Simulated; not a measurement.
Reactions of C$_{2}$H$_{3}$NSe (`[SeH]C1=NC1`).

Gas-phase electronic energies from the program, PBE0-D4/def2-TZVP geometries. CCSD(T)/CBS is the MP2 limit (def2-TZVPP, def2-QZVPP) plus CCSD(T) − MP2 in def2-TZVPP, frozen cores. This one scheme is used for every species, atoms too. DFT in def2-TZVPP. B3LYP here is the variant with VWN-RPA as its local correlation; programs differ in this. Open shells (•) are unrestricted, without spin–orbit coupling. Spin–orbit coupling would lower the free atoms: a little for C; clearly for Se. Elements past krypton have def2 core potentials. Bonds to Se, Sn, Te are less sure, by a few kJ/mol each and by 10 to 20 or more in all where they break to atoms, as the def2 sets lack core-valence functions. Scalar relativity is left out up to krypton. One conformer a species, not always the lowest.

```json
{"reaction": "`[SeH]C1=NC1` + `C=CCO` → `C=C([SeH])CO` + `C1=NC1`", "LDA (SPW92) (kJ/mol)": "22", "ωB97X-V (kJ/mol)": "19", "B3LYP-D4 (kJ/mol)": "25", "MP2/CBS(def2) (kJ/mol)": "17", "CCSD(T)/CBS(def2) (kJ/mol)": "17"}
{"reaction": "`[SeH]C1=NC1` → 2 C• + 3 H• + N• + Se•", "LDA (SPW92) (kJ/mol)": "3066", "ωB97X-V (kJ/mol)": "2584", "B3LYP-D4 (kJ/mol)": "2577", "MP2/CBS(def2) (kJ/mol)": "2639", "CCSD(T)/CBS(def2) (kJ/mol)": "2565"}
{"reaction": "`[SeH]C1=NC1` → `N#CC[SeH]`", "LDA (SPW92) (kJ/mol)": "-112", "ωB97X-V (kJ/mol)": "-143", "B3LYP-D4 (kJ/mol)": "-151", "MP2/CBS(def2) (kJ/mol)": "-154", "CCSD(T)/CBS(def2) (kJ/mol)": "-155"}
{"reaction": "`[SeH]C1=NC1` + `NBO` → `NB(O)[SeH]` + `C1=NC1`", "LDA (SPW92) (kJ/mol)": "-50", "ωB97X-V (kJ/mol)": "-58", "B3LYP-D4 (kJ/mol)": "-50", "MP2/CBS(def2) (kJ/mol)": "-59", "CCSD(T)/CBS(def2) (kJ/mol)": "-62"}
{"reaction": "`[SeH]C1=NC1` + `C=O` → `O=C[SeH]` + `C1=NC1`", "LDA (SPW92) (kJ/mol)": "-33", "ωB97X-V (kJ/mol)": "-20", "B3LYP-D4 (kJ/mol)": "-22", "MP2/CBS(def2) (kJ/mol)": "-16", "CCSD(T)/CBS(def2) (kJ/mol)": "-19"}
{"reaction": "`[SeH]C1=NC1` + `O[SiH2]F` → `O[SiH](F)[SeH]` + `C1=NC1`", "LDA (SPW92) (kJ/mol)": "-82", "ωB97X-V (kJ/mol)": "-87", "B3LYP-D4 (kJ/mol)": "-81", "MP2/CBS(def2) (kJ/mol)": "-87", "CCSD(T)/CBS(def2) (kJ/mol)": "-90"}
{"reaction": "`[SeH]C1=NC1` → `C[Se]C#N`", "LDA (SPW92) (kJ/mol)": "-107", "ωB97X-V (kJ/mol)": "-142", "B3LYP-D4 (kJ/mol)": "-151", "MP2/CBS(def2) (kJ/mol)": "-157", "CCSD(T)/CBS(def2) (kJ/mol)": "-155"}
{"reaction": "`[SeH]C1=NC1` + `FC1C[SiH2]1` → `FC1([SeH])C[SiH2]1` + `C1=NC1`", "LDA (SPW92) (kJ/mol)": "18", "ωB97X-V (kJ/mol)": "12", "B3LYP-D4 (kJ/mol)": "18", "MP2/CBS(def2) (kJ/mol)": "9", "CCSD(T)/CBS(def2) (kJ/mol)": "8"}
{"reaction": "`[SeH]C1=NC1` + `[SnH4]` → `[SeH][SnH3]` + `C1=NC1`", "LDA (SPW92) (kJ/mol)": "-75", "ωB97X-V (kJ/mol)": "-93", "B3LYP-D4 (kJ/mol)": "-90", "MP2/CBS(def2) (kJ/mol)": "-103", "CCSD(T)/CBS(def2) (kJ/mol)": "-104"}
{"reaction": "`[SeH]C1=NC1` + H₂Te → `[TeH]C1=NC1` + H₂Se", "LDA (SPW92) (kJ/mol)": "-2", "ωB97X-V (kJ/mol)": "-6", "B3LYP-D4 (kJ/mol)": "-7", "MP2/CBS(def2) (kJ/mol)": "-14", "CCSD(T)/CBS(def2) (kJ/mol)": "-12"}
```

Largest T1 diagnostic: 0.015, for `C=O`.

Wall times of runs on species here (3 to 11 atoms): PBE0-D4/def2-TZVPP single point (19 runs), 0.25 to 4.9 s each on 2 to 4 threads; B3LYP-D4/def2-TZVPP single point (19 runs), 0.35 to 7.5 s each on 2 to 4 threads; CCSD(T)/def2-QZVPP single point (5 runs), 3 to 7.5 s each on 2 threads, plus one NVIDIA H100 GPU for 2 of the runs; MP2/def2-QZVPP single point (14 runs), 6 to 45 s each on 2 to 4 threads; CCSD(T)/def2-TZVPP single point (19 runs), 0.75 s to 5.3 min each on 2 to 4 threads; PBE0-D4/def2-TZVP vibrational analysis (19 runs), 1.5 s to 3.4 min each on 2 to 4 threads. They ran on various AMD EPYC, Arm Neoverse and Intel Xeon processors (where recorded). Some hosts and some GPUs were shared, so the times are rough. The program was a development build.
